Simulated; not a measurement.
Molecular dynamics of H3C3NO

Input:

```yaml
accuracy: low
crystal:
  lattice:
    - [7.03385, 0.0, 0.0]
    - [0.0, 7.03385, 0.0]
    - [0.0, 0.0, 7.03385]
  atoms:
    - { symbol: C, position: [0.34909718, 0.11548862, 0.95157468] }
    - { symbol: C, position: [0.27669551, 0.08361176, 1.140879] }
    - { symbol: "N", position: [0.18733185, 0.08014408, 1.28239313] }
    - { symbol: H, position: [0.23469832, 0.07187537, 0.85528484] }
    - { symbol: H, position: [0.37617236, 0.27350835, 0.93695268] }
    - { symbol: H, position: [0.48863313, 0.04573238, 0.93153023] }
    - { symbol: C, position: [0.11525501, 0.59768131, 0.43660432] }
    - { symbol: C, position: [0.14625579, 0.69863624, 0.61179643] }
    - { symbol: "N", position: [0.15665765, 0.75980161, 0.76400893] }
    - { symbol: H, position: [0.13287104, 0.68370871, 0.3023844] }
    - { symbol: H, position: [0.21085135, 0.47364017, 0.40183202] }
    - { symbol: H, position: [-0.03182195, 0.5513034, 0.42768044] }
    - { symbol: C, position: [0.96086685, 0.25053414, 0.74622917] }
    - { symbol: C, position: [0.7732265, 0.31447333, 0.7075306] }
    - { symbol: "N", position: [0.61438941, 0.35608217, 0.69893872] }
    - { symbol: H, position: [0.99401155, 0.31847554, 0.88854993] }
    - { symbol: H, position: [0.95706141, 0.09822635, 0.7691135] }
    - { symbol: H, position: [1.08820059, 0.26539804, 0.64997164] }
    - { symbol: O, position: [0.80877391, -0.08829403, 0.28797851] }
    - { symbol: C, position: [0.70529911, 0.0002913, 0.20301926] }
    - { symbol: O, position: [0.57201484, 0.79418563, 0.7316553] }
    - { symbol: C, position: [0.72973069, 0.81651101, 0.74516912] }
    - { symbol: O, position: [0.61757879, 0.53524608, 0.15503806] }
    - { symbol: C, position: [0.71580226, 0.43751512, 0.23442165] }
basis:
  ecutwfc: 420.0
kpoints:
  mp_grid: { grid: [1, 1, 1] }
hamiltonian:
  xc: pbe
  dispersion: d3bj
scf:
  occupations: { method: fermi_dirac, width: 0.05 }
  lower_state_search: "off"
  max_iter: 74
md:
  timestep: 5.0
  n_steps: 200
  ensemble: nvt_langevin
  temperature: 350.0
  initial_velocities: maxwell_boltzmann
  seed: 474297
  friction: 0.005
```

Launched with:

```bash
$ dft run input.yaml --threads 1 --pin off --max-ram 3072MiB --backend cpu --events-out ev --progress --plain --runs-dir out
```

It goes on from the last frame of an earlier run, with new velocities.

Output, in part (step lines):

```
md step     0: t =     0.00 fs  T =   335.4 K  F+E_penalty+E_count = -5250.42493379 eV  E_kin = 1.040543 eV  (10 SCF iters)
md step    20: t =   100.00 fs  T = 142272796.4 K  F+E_penalty+E_count = -5184.92047102 eV  E_kin = 441364.356256 eV  (49 SCF iters)
md step    21: t =   105.00 fs  T = 135422159.3 K  F+E_penalty+E_count = -5090.94991913 eV  E_kin = 420112.036099 eV  (24 SCF iters)
md step    22: t =   110.00 fs  T = 129550943.6 K  F+E_penalty+E_count = -5172.28452043 eV  E_kin = 401898.116070 eV  (20 SCF iters)
md step    23: t =   115.00 fs  T = 123663978.9 K  F+E_penalty+E_count = -5152.90817003 eV  E_kin = 383635.338622 eV  (26 SCF iters)
md step    24: t =   120.00 fs  T = 118722873.9 K  F+E_penalty+E_count = -5070.56367403 eV  E_kin = 368306.845168 eV  (28 SCF iters)
md step    25: t =   125.00 fs  T = 114343111.2 K  F+E_penalty+E_count = -5143.08545752 eV  E_kin = 354719.770297 eV  (18 SCF iters)
md step    26: t =   130.00 fs  T = 110948793.4 K  F+E_penalty+E_count = -5148.23227753 eV  E_kin = 344189.781925 eV  (18 SCF iters)
[... lines left out ...]
md step    27: t =   135.00 fs  T = 108385989.6 K  F+E_penalty+E_count = -5125.14872218 eV  E_kin = 336239.349583 eV  (21 SCF iters)
md step    28: t =   140.00 fs  T = 104994319.5 K  F+E_penalty+E_count = -5174.63271405 eV  E_kin = 325717.575136 eV  (22 SCF iters)
md step    29: t =   145.00 fs  T = 100395259.0 K  F+E_penalty+E_count = -5108.23687791 eV  E_kin = 311450.185826 eV  (21 SCF iters)
md step    30: t =   150.00 fs  T = 97268668.3 K  F+E_penalty+E_count = -5078.84961797 eV  E_kin = 301750.751171 eV  (21 SCF iters)
```

The steps, from the saved trajectory:

```tsv
time (fs)	T (K)	potential energy less start (eV)
0.0	335	0.000
5.0	2271	3.075
10.0	257945	50.834
15.0	1104971	65.558
20.0	1367320	161.399
25.0	4677258	93.197
30.0	5975043	70.154
35.0	6816060	228.928
40.0	9559319	55.946
45.0	9588297	177.785
50.0	10659636	68.587
55.0	10106291	65.360
60.0	9587216	63.141
65.0	9524734	175.649
70.0	10029977	128.924
75.0	11322661	80.612
80.0	12032639	226.556
85.0	13046679	69.218
90.0	12283265	73.511
95.0	46607572	284.499
100.0	142272796	65.504
105.0	135422159	159.475
110.0	129550944	78.140
115.0	123663979	97.517
120.0	118722874	179.861
125.0	114343111	107.339
130.0	110948793	102.193
135.0	108385990	125.276
140.0	104994320	75.792
145.0	100395259	142.188
150.0	97268668	171.575
```

The calculation hadn't finished when its time ran out. The temperature shot up to 1.4e+08 K, far beyond the bath's, so the integration failed: the time step of 5 fs is too long for the fastest motions that this run met, and the later frames carry no physical meaning.

Mean squared displacements from the first frame to the last, about the centre of mass: C 35278.39 Å², N 22463.19 Å², H 2201519.74 Å², O 44074.35 Å².

Last frame:

```xyz
24
Lattice="7.0339 0.0000 0.0000 0.0000 7.0339 0.0000 0.0000 0.0000 7.0339" Properties=species:S:1:pos:R:3
C 65.560 -109.188 1.623
C -0.486 -163.700 32.764
N 34.601 136.795 136.494
H -13.733 284.688 -281.509
H 393.611 -579.092 -134.040
H 2.250 1098.152 -3996.720
C 34.451 20.665 1.542
C -32.936 -12.398 -32.356
N 0.142 23.244 30.910
H 108.300 147.691 -68.126
H 103.254 -358.672 10.819
H -573.668 406.018 255.399
C -291.075 58.651 152.242
C 71.969 42.162 -207.557
N 167.652 46.065 48.947
H 69.744 4.707 -53.435
H -779.750 531.648 520.359
H -9.264 39.822 29.878
O 15.971 -13.413 -11.725
C 257.411 -43.301 -171.048
O -33.243 -27.776 333.589
C -73.324 -23.659 -1.068
O -130.897 -31.050 -42.041
C 52.878 -0.080 -11.519
```

The run took 23 min on 1 thread of Intel(R) Xeon(R) Platinum 8488C (Sapphire Rapids), with other jobs on the host, peak memory 0.47 GiB.
